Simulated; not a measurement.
## One elementary step

Start structure (GaSiH₅O, closed shell), relaxed at PBE0-D4/def2-TZVP:

Ga1  (-1.073, 0.474, 0.196)
Si2  (1.123, -0.482, 0.485)
O3  (-1.688, 0.709, -1.471)
H4  (-1.079, 0.429, -2.158)
H5  (-2.098, 0.944, 1.278)
H6  (1.762, -0.789, -0.825)
H7  (1.044, -1.745, 1.270)
H8  (2.009, 0.460, 1.224)
(Å)

The step: GaSiH₅O ([OH][GaH][SiH3]) → GaHO ([O][GaH]) + SiH₄; bonds formed: Si2–H4; bonds broken: Ga1–Si2, O3–H4. Basis: def2-TZVPP and def2-QZVPP; cores frozen in the correlated methods. Filled d shells of the heavier atoms are correlated. The def2 sets are not built for correlating such inner shells, so the correlated values are less sure here. Extrapolation: Hartree–Fock as exp(−7.88 √X), correlation as X^−2.97. Energies below are by CCSD(T) at an estimated basis limit (MP2 extrapolated from triple and quadruple zeta, plus CCSD(T) − MP2 in triple zeta).

Q: What are the electronic barrier and the energy of the step, from the start structure to the end structure? (To be estimated.)

A: By the calculation: Barrier 74.35 kcal/mol; step energy 46.14 kcal/mol (uphill); reverse barrier, their difference, 28.21 kcal/mol. Barrier and step energy count from the start structure, the reverse barrier from the end structure.

The saddle point: One imaginary mode of 1504i cm⁻¹.
```csv
pair,start (Å),saddle (Å),end (Å)
Si2–H4,3.56,1.76,1.51
Ga1–Si2,2.41,2.88,3.25
O3–H4,0.96,1.44,2.91
```

Zero-point energy (harmonic, PBE0-D4): ZPE is 28.12 kcal/mol at the start and 23.78 kcal/mol at the saddle, so the barrier goes from 74.35 to 70.01 kcal/mol.

T1 diagnostic: at most 0.026. The T1 diagnostic is large here, which may signal multireference character or strong orbital relaxation, so CCSD(T) is less sure.

Labels in which every atom is bracketed show which atoms are joined, not bond orders.

For scale, one of the runs: CCSD(T)/def2-TZVPP, 191 basis functions, launched by `dft run in.yaml --threads 4 --pin off --events-out ev --progress --plain --max-ram 9574MiB`. Hardware: 4 CPU threads of an Intel Xeon, shared host. Wall time 55 s; peak host memory 2 GiB.
